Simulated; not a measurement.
Program: an electronic-structure code. Geometries: PBE0-D4/def2-TZVP. ΔE: electronic, gas phase. CCSD(T)/CBS adds triple-zeta CCSD(T) − MP2 to the extrapolated MP2 energy (def2 sets, frozen cores). DFT in def2-TZVPP. def2 core potentials past Kr. For I, Ti outer-core shells are correlated without core-valence functions, which leaves a few kJ/mol of doubt a bond. Scalar relativity is left out up to krypton. Each species was taken in one conformer, which may not be the lowest.

`[OH][Ti]([OH])([OH])[I]` + `CC1=CC(C(F)(F)F)=[O+][Ti-]([OH])([OH])([F])[O]1` → `CC1=CC(C(F)(F)F)=[O+][Ti-]([OH])([OH])([OH])[O]1` + `[OH][Ti]([OH])([F])[I]`  (redistribution)

| level | ΔE (kcal/mol) |
| --- | --- |
| revPBE-D4 | 0.6 |
| r2SCAN0-D4 | 0.6 |
| BHLYP-D4 | 0.6 |
| ωB97M-V | 0.8 |
| revPBE | 0.7 |
| BLYP | 0.6 |
| CCSD/def2-SVP | 1.4 |
| CCSD(T)/def2-SVP | 1.5 |

Question: What does CCSD(T)/CBS give? (Best estimate.)

Answer: The calculation gave: +0.7 kcal/mol. The listed levels differ from it by -0.1, -0.1, -0.1, 0.1, 0.0, -0.1, 0.7, 0.8 kcal/mol.

Largest T1 diagnostic among the species: 0.022, so the coupled-cluster value is less sure than usual.

Leaving LDA and LC-ωPBE aside and taking each functional with its dispersion term where it has one, the values, not all of them listed here, spread over 0.3 kcal/mol, from B97M-V to ωB97X-V. At CCSD(T), def2-SVP lies +0.8 kcal/mol from the extrapolated value and def2-TZVPP −0.3 kcal/mol.

CCSD(T)/CBS has its own doubt, a few kJ/mol and more with outer-core shells, so smaller differences from it don't rank the levels.

Wall times of runs on species here (7 to 21 atoms): revPBE-D4/def2-TZVPP single point (4 runs), 2.1 to 2.7 s each on 2 to 11 threads, plus one NVIDIA H100 GPU for 3 of the runs; CCSD(T)/def2-TZVPP single point (4 runs), 4.7 s to 5.1 min each on 2 to 11 threads, plus one NVIDIA H100 GPU for 3 of the runs. They ran on AMD EPYC 7R13 or Arm Neoverse V2 (where recorded). Some hosts and some GPUs were shared with other jobs. The program was a development build.
